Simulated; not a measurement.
The fermium ion Fm3+, configuration [Rn] 5f11. Method: Dirac Kohn-Sham, PBE, spin-unpolarised, spherical densities, point nucleus; open shells fill j = l - 1/2 first; computed with a radial shooting solver on a logarithmic mesh with Libxc functionals. Some entries of the table are withheld. Estimate them.

| orbital | occ. | eigenvalue (eV) | r(max) (bohr) |
|---|---|---|---|
| 1s1/2 | 2 | -142597.5 | 0.006885 |
| 2s1/2 | 2 | -27535.64 | 0.04243 |
| 2p1/2 | 2 | -26603.66 | 0.02950 |
| 2p3/2 | 4 | -20747.30 | 0.03955 |
| 3s1/2 | 2 | -7150.455 | 0.1205 |
| 3p1/2 | 2 | (1) | 0.1110 |
| 3p3/2 | 4 | (2) | 0.1307 |
| 3d3/2 | 4 | -4715.904 | 0.09984 |
| 3d5/2 | 6 | -4451.533 | 0.1049 |
| 4s1/2 | 2 | -1927.919 | 0.2672 |
| 4p1/2 | 2 | -1734.773 | 0.2626 |
| 4p3/2 | 4 | -1360.407 | 0.2999 |
| 4d3/2 | 4 | -1062.719 | 0.2864 |
| 4d5/2 | 6 | -996.4059 | 0.2967 |
| 4f5/2 | 6 | (3) | 0.2476 |
| 4f7/2 | 8 | (4) | 0.2520 |
| 5s1/2 | 2 | -465.4391 | 0.5436 |
| 5p1/2 | 2 | -386.1131 | 0.5550 |
| 5p3/2 | 4 | -289.1638 | 0.6292 |
| 5d3/2 | 4 | -174.8322 | 0.6657 |
| 5d5/2 | 6 | -160.5008 | 0.6888 |
| 6s1/2 | 2 | -88.9194 | 1.137 |
| 6p1/2 | 2 | -65.0411 | 1.229 |
| 6p3/2 | 4 | -49.3554 | 1.437 |
| 5f5/2 | 6 | -35.5218 | 0.8133 |
| 5f7/2 | 5 | -33.4439 | 0.8302 |

Answer. 
(1) 3p1/2 eigenvalue (eV): -6730.344
(2) 3p3/2 eigenvalue (eV): -5351.352
(3) 4f5/2 eigenvalue (eV): -604.1531
(4) 4f7/2 eigenvalue (eV): -585.7358

Cost: the run behind this needed 0.21 s (wall time) on one thread (processor not recorded).
